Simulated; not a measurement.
Reactions of `C[CH](C)[SnH2][CH](C)C`.

Computed with an electronic-structure code on PBE0-D4/def2-TZVP structures; ΔE is electronic, products minus reactants. CCSD(T)/CBS is the MP2 limit (def2-TZVPP, def2-QZVPP) plus CCSD(T) − MP2 in def2-TZVPP, frozen cores. This one scheme is used for every species. Functionals use def2-TZVPP. def2 core potentials past Kr. For Ga, In, Sn outer-core shells are correlated without core-valence functions, which leaves a few kJ/mol of doubt a bond. Scalar relativity is left out up to krypton. Each species was taken in one conformer, which may not be the lowest.

```csv
reaction,B2PLYP (kcal/mol),r2SCAN-D4 (kcal/mol),CCSD/CBS(def2) (kcal/mol)
`C[CH](C)[SnH2][CH](C)C` + `BO` → `BOC(C)C` + `C[CH](C)[SnH3]`,5.7,5.7,8.6
`C[CH](C)[SnH2][CH](C)C` + `C[O][In]([OH])[SH]` → `C[O][In]([SH])[O]C(C)C` + `C[CH](C)[SnH3]`,8.3,6.9,10.1
`C[CH](C)[SnH2][CH](C)C` + `[NH2][InH][OH]` → `CC(C)[O][InH][NH2]` + `C[CH](C)[SnH3]`,8.7,8.4,11.2
`C[CH](C)[SnH2][CH](C)C` + `[OH][GaH][OH]` → `CC(C)[O][GaH][OH]` + `C[CH](C)[SnH3]`,9.2,8.5,11.6
`C[CH](C)[SnH2][CH](C)C` + `CC(C)(C)C(=O)CC=O` → `C[CH](C)[SnH3]` + `CC(C)C(=O)CC(=O)C(C)(C)C`,-5.9,-7.6,-4.5
`C[CH](C)[SnH2][CH](C)C` + `CC(C)[O][Sn][OH]` → `C[CH](C)[SnH3]` + `CC(C)[O][Sn][O]C(C)C`,5.4,5.0,7.8
`C[CH](C)[SnH2][CH](C)C` + `CC(C)[O][Ga]([SH])[CH](C)C` → `C[CH](C)[SnH]([CH](C)C)[CH](C)C` + `C[CH](C)[Ga]([OH])[SH]`,-9.3,-9.1,-12.4
```

Problem. Give the CCSD(T)/CBS values in the same order. (An estimate is asked.)

Solution. The calculation gave: 9.4, 10.3, 11.7, 12.2, -4.5, 8.2, -13.0 kcal/mol.

Largest T1 diagnostic: 0.016, for `C[O][In]([OH])[SH]`.

Wall times of runs on species here (5 to 32 atoms): PBE0-D4/def2-TZVPP single point (17 runs), 0.65 to 13 s each on 2 to 11 threads, plus one NVIDIA H100 GPU for 11 of the runs; PBE0-D4/def2-TZVP vibrational analysis (6 runs), 13 s to 3.1 min each on 2 to 4 threads, plus one NVIDIA H100 GPU for one of the runs. They ran on various AMD EPYC and Arm Neoverse processors (where recorded). Some hosts and some GPUs were shared with other jobs. The program was a development build.
